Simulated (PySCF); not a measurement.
# Relativistic effects on the NMR shieldings of SMILES Cl[Si](Br)(Br)I, Br₂ClISi

Molfile (atoms numbered from 1):
```
Br2ClISi
     RDKit          3D

  5  4  0  0  0  0  0  0  0  0999 V2000
    0.3233   -1.0363    1.7778 Cl  0  0  0  0  0  0  0  0  0  0  0  0
   -0.0267   -0.0359    0.0277 Si  0  0  0  0  0  4  0  0  0  0  0  0
   -1.2681    1.7342    0.4431 Br  0  0  0  0  0  0  0  0  0  0  0  0
   -1.1095   -1.3780   -1.3430 Br  0  0  0  0  0  0  0  0  0  0  0  0
    2.0808    0.6598   -0.9459 I   0  0  0  0  0  0  0  0  0  0  0  0
  1  2  1  0
  2  3  1  0
  2  4  1  0
  2  5  1  0
M  END
```

Calculated values (PySCF 2.14.0): GIAO shieldings, PBE/pcSseg-1 (x2c-TZVPall-2c with s functions decontracted on Br, x2c-TZVPall-2c with s functions decontracted on I), no solvent, Gaussian nuclear model, PBE0-D3(BJ)/def2-SVP geometry.

Equivalent atoms are averaged.

Isotropic shieldings, SFX2C-1e:
| atoms | σ (ppm) |
| --- | --- |
| I5 | 3446 |
| Br3/Br4 | 1901 |

(1) What does spin–orbit coupling add to each value?

(2) How much does spin–orbit coupling lower the total energy, and what happens to the HOMO–LUMO gap?

Answers

(1) 
```csv
atoms,place against the nearest atom past Zn,spin change,"σ, full (ppm)"
I5,itself,+1276,4723
Br3/Br4,itself,+323,2224
```

Spin change: spin–orbit X2C less spin-free X2C; at a heavy nucleus it also holds the spin-dependent field terms, which shield all compounds of the element alike (a few ppm at F already).

(2) With screened-nuclear spin–orbit coupling the energy falls by 37.4 eV, nearly all of it in the cores of the heavy atoms; the gap goes from 4.21 to 3.99 eV.

Of two timed runs behind this (inputs of 5 atoms), the shorter needed 27 s of wall time and the longer 1.9 min, on one thread of Intel Xeon 6975P-C. The hosts were shared with other jobs.
